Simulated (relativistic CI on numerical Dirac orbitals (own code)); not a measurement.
**One change at a time: Es⁵¹⁺**

Base calculation: Dirac-Coulomb-Breit CI, orbitals from a KLI potential per configuration, model QED, unscaled Slater integrals.

Configurations in the expansion (outside the closed core [Ar] 3d10): 4s²4p⁶4d¹⁰4f², 4s²4p⁶4d⁹4f³, 4s²4p⁵4d¹⁰4f³, 4s²4p⁶4d¹⁰4f5s, 4s²4p⁶4d¹⁰4f5p, 4s4p⁶4d¹⁰4f³, 4s²4p⁶4d¹⁰5s², 4s²4p⁶4d⁹4f²5s, 4s²4p⁶4d¹⁰4f5d, 4s²4p⁶4d¹⁰5s5p, 4s²4p⁶4d⁹4f5s², 4s²4p⁶4d¹⁰5p², 4s²4p⁶4d¹⁰5s5d, 4s²4p⁶4d¹⁰4f5f, 4s²4p⁶4d⁹4f²5p, 4p⁶4d¹⁰4f⁴. Levels of other configurations are missing.

The lowest level and the first level of each name with at least 55 % of one term (blank where a level has no safe partner in the second run):

```tsv
Level	Base (cm⁻¹)	Shift (cm⁻¹)
4s²4p⁶4d¹⁰4f² ³H4	0	0
4s²4p⁶4d¹⁰4f² ³F2	42521	+1
4s²4p⁶4d¹⁰4f² ³P0	156265	+2
4s²4p⁶4d¹⁰4f² ³H5	179052	0
4s²4p⁶4d¹⁰4f² ³F3	203954	+1
4s²4p⁶4d¹⁰4f² ¹I6	253680	+1
4s²4p⁶4d¹⁰4f² ³P1	291808	+2
4s²4p⁶4d¹⁰4f² ³H6	388673	0
4s²4p⁶4d¹⁰4f² ³F4	390701	0
4s²4p⁶4d¹⁰4f² ¹S0	574889	+2
4s²4p⁶4d⁹4f³ ⁵G°2	2637607	+1420
4s²4p⁶4d⁹4f³ ⁵D°0	2739231	+1419
```

At this charge energies of transitions that change n are usually good to better than 1 %, and those within a shell (Δn = 0) to a few per cent.

Problem. One thing was changed in a second run, which moved the levels as shown. Which?
A. only the first configuration
B. Breit term removed
C. QED terms removed
D. configuration mixing switched off
E. P86 correlation estimate

Solution. E. P86 correlation estimate. A correlation estimate moves all levels of a configuration together before mixing; mixed levels move by a weighted share.

LS names give the leading component of a level, which can be under half, so a name can repeat, a term be missing and a line seem to break the LS rules.

Of two timed runs behind this, the shorter needed 1.9 s of wall time and the longer 2 s, on one thread (processor not recorded).
